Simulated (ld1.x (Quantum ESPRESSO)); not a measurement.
# aluminium (Al): RRKJ pseudisation with LDA (PZ), scalar-relativistic reference atom.

Input for ld1.x (Quantum ESPRESSO) 7.5:

```
&input
   title='Al', zed=13., rel=1, dft='PZ', iswitch=3,
   config='[Ne] 3s2 3p0.75',
   nld=2, rlderiv=2.15, eminld=-3.0, emaxld=5.0, deld=0.02
 /
 &inputp
   pseudotype=2, tm=.false., lloc=-1, rcloc=1.60,
   nlcc=.false.,
   file_pseudopw='Al.UPF', file_wfcaegen='ae.wfc', file_wfcncgen='nc.wfc', file_beta='beta', file_chi='chi'
 /
2
3S  1  0   2.00   0.00  1.95  1.95  0.0
3P  2  1   0.75   0.00  1.85  1.85  0.0
 &test
   configts(1)='3s2 3p0.75'
 /
```

Command:

```bash
ld1.x < Al.in > Al.out
```

Resulting log (shortened: banner, matrices, multipoles, cross overlaps and the repeated all-electron block are left out):

```
[... start of the log left out ...]
     final scf error:  8.9E-16 reached in  19 iterations

     Etot =    -483.463145 Ry,    -241.731573 Ha,   -6577.851192 eV

     Ekin =     483.831979 Ry,     241.915990 Ha,    6582.869434 eV
     Encl =   -1156.441547 Ry,    -578.220773 Ha,  -15734.188797 eV
     Eh   =     224.010902 Ry,     112.005451 Ha,    3047.823594 eV
     Exc  =     -34.864481 Ry,     -17.432240 Ha,    -474.355423 eV

     normalization and overlap integrals

     s(1S/1S) =  1.000000  <r> =   0.1206  <r2> =    0.0196  r(max) =   0.0789
     s(2S/2S) =  1.000000  <r> =   0.6291  <r2> =    0.4750  r(max) =   0.4954
     s(2P/2P) =  1.000000  <r> =   0.6046  <r2> =    0.4655  r(max) =   0.4264
     s(3S/3S) =  1.000000  <r> =   2.4939  <r2> =    7.2534  r(max) =   2.0597
     s(3P/3P) =  1.000000  <r> =   3.2625  <r2> =   12.6826  r(max) =   2.5794

     ------------------------ End of All-electron run ------------------------

     --------------------- Generating NC pseudopotential ---------------------

      Generating local potential from pseudized AE potential:
      Matching radius rcloc =   1.6000

      Local pseudo, rcloc= 1.584 Estimated cut-off energy=     9.42 Ry

      Wfc   3S  rcut= 1.935  Estimated cut-off energy=       32.75 Ry
     l=   0 Node at 0.28225359
      This function has    1 nodes for 0 < r <    1.935

 %%%%%%%%%%%%%%%%%%%%%%%%%%%%%%%%%%%%%%%%%%%%%%%%%%%%%%%%%%%%%%%%%%%%%%%%%%%%%%
     Error in routine compute_phi (1):
     phi has nodes before r_c
 %%%%%%%%%%%%%%%%%%%%%%%%%%%%%%%%%%%%%%%%%%%%%%%%%%%%%%%%%%%%%%%%%%%%%%%%%%%%%%

     stopping ...
```

The run stopped because the RRKJ expansion in Bessel functions gave a pseudo-wave with a node inside its radius.

The run took about 0.06 s on one core of a shared server CPU.
